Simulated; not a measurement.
Method: the program with PBE-D3(BJ)/def2-SVP. Isolated molecules, 0 K electronic values unless said otherwise. One relaxed conformer stands for a flexible species; it need not be the lowest.  In the def2 sets, heavy atoms carry core potentials.

Reference species: football cage [(HSn)11(trifluoromethylSn)O14(OH)6]2+, five-coordinate site (charge +2, multiplicity 1).

The HOMO–LUMO gap is 3.72 eV, the HOMO is -12.14 eV and the vertical electron affinity (Delta-SCF) is 6.95 eV. The LUMO is -8.41 eV.

Changed species: football cage [(HSn)11(vinylSn)O14(OH)6]2+, five-coordinate site (Y = vinyl; the reference has Y = trifluoromethyl).

Q: What does the change do to the HOMO–LUMO gap, HOMO, vertical electron affinity (Delta-SCF) and LUMO?

A: the HOMO–LUMO gap hardly moves; the HOMO rises by 0.21 eV, to -11.93 eV; the vertical electron affinity (Delta-SCF) falls by 0.19 eV, to 6.76 eV; the LUMO rises by 0.19 eV, to -8.22 eV.
